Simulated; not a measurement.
Consider the formal exchange of groups at a C–C bond: `[SiH3]/C=C\CCl` + `Cl[SiH2]I` → `ClC[SiH](Cl)I` + `C=C[SiH3]`.

Computed with an electronic-structure code on PBE0-D4/def2-TZVP structures; ΔE is electronic, products minus reactants. CCSD(T)/CBS adds triple-zeta CCSD(T) − MP2 to the extrapolated MP2 energy (def2 sets, frozen cores). DFT in def2-TZVPP. B3LYP here is the variant with VWN-RPA as its local correlation; programs differ in this. HSE06 is defined as in plane-wave codes. Elements past krypton have def2 core potentials. For I outer-core shells are correlated without core-valence functions, which leaves a few kJ/mol of doubt a bond. One conformer a species, not always the lowest.

`[SiH3]/C=C\CCl`:

```xyz
12

Si   -0.047    1.772   -0.487
C     0.803    0.127   -0.694
C     0.550   -1.034   -0.090
C    -0.485   -1.266    0.948
Cl   -1.676   -2.480    0.380
H    -0.448    2.278   -1.825
H    -1.253    1.688    0.377
H     0.897    2.754    0.112
H     1.615    0.120   -1.421
H     1.133   -1.915   -0.351
H    -1.042   -0.365    1.194
H    -0.048   -1.680    1.857
```

`Cl[SiH2]I`:

```xyz
5

Cl    1.839    0.748   -0.265
Si   -0.028    0.046    0.181
I    -1.029   -1.031   -1.750
H    -0.877    1.190    0.571
H     0.095   -0.953    1.262
```

`ClC[SiH](Cl)I`:

```xyz
8

Cl   -0.915    0.582   -2.005
C    -0.240    0.910   -0.391
Si    0.085   -0.717    0.476
Cl    0.633   -0.283    2.403
I     1.859   -1.924   -0.650
H    -0.969    1.497    0.170
H     0.672    1.495   -0.509
H    -1.126   -1.560    0.506
```

`C=C[SiH3]`:

```xyz
9

C    -0.603   -1.197   -0.768
C     0.093   -0.064   -0.721
Si    0.391    0.882    0.852
H    -1.040   -1.635    0.125
H    -0.768   -1.738   -1.695
H     0.506    0.323   -1.652
H     1.848    1.003    1.128
H    -0.266    0.166    1.978
H    -0.163    2.260    0.754
```

```tsv
level	ΔE (kcal/mol)	difference from CCSD(T)/CBS
LDA (SPW92)	-5.2	2.3
PBE-D4	-6.5	1.0
revPBE-D4	-6.5	1.0
BLYP-D4	-6.8	0.7
r2SCAN-D4	-6.8	0.7
PBE0-D4	-6.6	0.9
B3LYP-D4	-6.8	0.7
r2SCANh-D4	-6.9	0.6
r2SCAN0-D4	-6.9	0.6
HSE06-D4	-6.6	0.9
BHLYP-D4	-7.1	0.4
CAM-B3LYP-D4	-6.6	0.9
ωB97X-V	-6.9	0.6
ωB97M-V	-7.7	-0.2
B2PLYP	-6.5	1.0
PBE	-5.9	1.6
revPBE	-6.0	1.5
BLYP	-5.6	1.9
PBE0	-6.1	1.4
B3LYP	-5.8	1.7
r2SCANh	-6.8	0.7
r2SCAN0	-6.7	0.8
HSE06	-6.1	1.4
BHLYP	-5.9	1.6
CAM-B3LYP	-6.0	1.5
LC-ωPBE	-6.8	0.7
RPA@PBE/def2-TZVPP	-6.5	1.0
HF/def2-SVP	-5.0	2.5
MP2/def2-SVP	-5.3	2.2
CCSD/def2-SVP	-4.9	2.6
HF/def2-TZVPP	-5.6	1.9
MP2/def2-TZVPP	-7.5	0.0
SCS-MP2/def2-TZVPP	-6.9	0.6
CCSD/def2-TZVPP	-6.9	0.6
CCSD(T)/def2-TZVPP	-7.0	0.5
HF/def2-QZVPP	-5.5	2.0
MP2/def2-QZVPP	-7.8	-0.3
HF/CBS(def2)	-5.5	2.0
MP2/CBS(def2)	-8.1	-0.6
CCSD/CBS(def2)	-7.4	0.1
CCSD(T)/CBS	-7.5	0
```

Largest T1 diagnostic among the species: 0.011.

The D4 term adds −1.1 kcal/mol with B3LYP and −0.5 kcal/mol with PBE0; it sums over pairs of atoms, weighted by their polarisabilities, and B3LYP, whose exchange is more repulsive, gets the larger term. Leaving LDA and LC-ωPBE aside and taking each functional with its dispersion term where it has one, the values spread over 1.2 kcal/mol, from ωB97M-V to revPBE-D4. LDA lies +0.7 kcal/mol from PBE without D4.

CCSD(T)/CBS has its own doubt, a few kJ/mol and more with outer-core shells, so smaller differences from it don't rank the levels.

Wall-clock times of runs on species here (5 to 12 atoms): revPBE-D4/def2-TZVPP single point (4 runs), 1 to 3.9 s each; BHLYP-D4/def2-TZVPP single point (4 runs), 1.5 to 5.5 s each; CCSD(T)/def2-SVP single point (4 runs), 0.85 to 7.5 s each; r2SCAN0-D4/def2-TZVPP single point (4 runs), 2.4 to 9.1 s each; wB97M-V/def2-TZVPP single point (4 runs), 4.6 to 22 s each; PBE0-D4/def2-TZVP vibrational analysis (4 runs), 22 s to 3.3 min each. They ran on 2 to 4 threads of Arm Neoverse V2 (where recorded). Some hosts were shared with other jobs. The program was a development build.
